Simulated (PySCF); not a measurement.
These 2 structures share the formula C3H3F3O2. Computed with PBE0-D3(BJ)/def2-SVP geometry optimisation, gas phase (PySCF 2.14.0). One conformer each; no zero-point energy, no entropy. No frequencies were run at this level. Point groups hold within 0.08 Å.

Question: Order them by energy at this level, lowest first, and give relative energies in kJ/mol.
A. `[CH3:1][O:2][C:3](=[O:4])[C:5]([F:6])([F:7])[F:8]` with C1–O2–C3–O4 0°
B. `[O:1]=[C:2]([OH:3])[CH2:4][C:5]([F:6])([F:7])[F:8]` with O1–C2–O3–H -2°, O1–C2–C4–C5 122°

Answer: B (0.0), A (82.0).

As drawn, the lower has an O–H bond, which the higher lacks.

| SMILES | E (Eh) | E rel (kJ/mol) | dipole (D) | point group | A, B, C (MHz) |
| --- | --- | --- | --- | --- | --- |
| O=C(O)CC(F)(F)F | -565.14383 | 0.0 | 1.69 | C1 | 3802, 1418, 1286 |
| COC(=O)C(F)(F)F | -565.11260 | 82.0 | 2.81 | near Cs | 3633, 1536, 1342 |

Question: How do the relative energies change in single points at PBE0/pcSseg-1 (no added dispersion term) on the same geometries?

Answer: 
```
         SMILES  PBE0-D3(BJ)/def2-SVP (kJ/mol)  PBE0/pcSseg-1 (kJ/mol)  shift
O=C(O)CC(F)(F)F                            0.0                     0.0    0.0
COC(=O)C(F)(F)F                           82.0                    77.5   -4.5
```

Each column counts from its own lowest isomer. The order is unchanged; the largest shift is 4.5 kJ/mol.

Wall-clock times with 11 atoms in the input: PBE0/pcSseg-1 NMR shielding (2 runs), 14 s each; PBE0-D3(BJ)/def2-SVP geometry optimisation (2 runs), 42 to 50 s each. They ran on one thread (processor not recorded). Each time covers all that its run computed.
